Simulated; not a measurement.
## Energy profile

The step: Si₂H₆O ([SiH3][O][SiH3]) + CH₅N ([CH3][NH2]) → CH₉NOSi₂ ([CH3][NH][SiH2][O][SiH3]) + H₂; bonds formed: Si1–N8, H2–H7; bonds broken: Si1–H2, H7–N8 (atoms numbered as in the saddle structure below).

| atom | x (Å) | y (Å) | z (Å) |
| --- | --- | --- | --- |
| Si1 | -0.7954 | 0.4981 | 0.3501 |
| H2 | 1.1527 | 0.7588 | -0.0091 |
| O3 | -0.9601 | 1.0877 | -1.1651 |
| Si4 | 0.2452 | 1.7060 | -2.1247 |
| H5 | -0.4590 | 1.3258 | 1.5295 |
| H6 | -2.1889 | 0.0204 | 0.6240 |
| H7 | 0.9721 | -0.3996 | 0.1792 |
| N8 | 0.0837 | -1.1360 | 0.4392 |
| C9 | 0.0987 | -1.8287 | 1.7256 |
| H10 | 1.1901 | 0.6535 | -2.5773 |
| H11 | 0.9717 | 2.8386 | -1.5034 |
| H12 | -0.4811 | 2.2134 | -3.3206 |
| H13 | -0.1616 | -1.7445 | -0.3355 |
| H14 | 0.6093 | -1.1979 | 2.4555 |
| H15 | 0.6386 | -2.7729 | 1.6513 |
| H16 | -0.9160 | -2.0226 | 2.0814 |

Electronic energies by CCSD(T) at an estimated basis limit (MP2 extrapolated from triple and quadruple zeta, plus CCSD(T) − MP2 in triple zeta), on PBE0-D4/def2-TZVP structures; CH$_{11}$NOSi$_{2}$, closed shell; no counterpoise correction. Computed with an electronic-structure code (basis: def2-TZVPP and def2-QZVPP); correlated methods freeze the cores. Extrapolation: Hartree–Fock as exp(−7.88 √X), correlation as X^−2.97.

Problem. Give the profile in kcal/mol, counted from the separated reactants. (An estimate is asked for; the value comes from the calculation.)

Solution. The calculation gives:
```json
{"point": "separated: Si$_{2}$H$_{6}$O (linked as [SiH3][O][SiH3]; Si1, H2, O3, Si4, H5, H6, H10, H11, H12; singlet) + CH$_{5}$N (linked as [CH3][NH2]; H7, N8, C9, H13, H14, H15, H16; singlet)", "kcal/mol": "0.00"}
{"point": "start structure", "kcal/mol": "-6.59"}
{"point": "saddle", "kcal/mol": "35.19"}
{"point": "end structure", "kcal/mol": "-13.10"}
{"point": "separated: CH$_{9}$NOSi$_{2}$ (linked as [CH3][NH][SiH2][O][SiH3]; Si1, O3, Si4, H5, H6, N8, C9, H10, H11, H12, H13, H14, H15, H16; singlet) + H$_{2}$ (H2, H7; singlet)", "kcal/mol": "-12.61"}
```

No T1 diagnostic of these runs exceeds 0.012.

For scale, one of the runs: CCSD(T)/def2-TZVPP, 331 basis functions, launched by `dft run in.yaml --threads 8 --pin off --events-out ev --progress --plain --max-ram 19148MiB`. Hardware: 8 CPU threads of an Intel Xeon, shared host. Wall time 6.3 min; peak host memory 14 GiB.
